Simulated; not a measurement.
CHF2OSi: structure from calculated spectroscopic constants

These gas-phase data were calculated for one isomer of CHF2OSi at B3LYP/6-31G* (harmonic, unscaled wavenumbers; equilibrium rotational constants with average atomic masses):

* rotational constants: 6.523, 2.838, 2.184 GHz
* all wavenumbers above 1500 cm⁻¹: 2339, 1963

Candidates:

(1) `O=[C][SiH](F)F`, a doublet
(2) `O=C[Si](F)F`, a doublet

**Question.** Assign the data to one candidate and say why.

**Answer.** Candidate (1). The band at 2339 cm⁻¹ lies where the Si–H stretch is expected; (2) has no mode between 2000 and 2380 cm⁻¹.

The same quantities for all candidates:

|  | rotational constants (GHz) | wavenumbers above 1500 cm⁻¹ | E above the lowest, B3LYP/6-31G* (kcal/mol) |
| --- | --- | --- | --- |
| (1) | 6.523, 2.838, 2.184 | 2339, 1963 | 0.0 |
| (2) | 6.663, 2.933, 2.188 | 2863, 1789 | 10.6 |

Harmonic stretches to hydrogen usually lie a few per cent above observed fundamentals. Each candidate is one conformer. Open shells are spin-unrestricted. Programs: an electronic-structure code.

Run times: 4 timed runs behind this (inputs of 6 atoms) took 53 to 98 s of wall time each, on one thread of Arm Neoverse V1. Launch command: `dft run input.yaml --threads 1 --pin off --max-ram 2610MiB --events-out events.jsonl --progress --plain --runs-dir runs`. The hosts were shared, so the times are rough. The program was a development build.
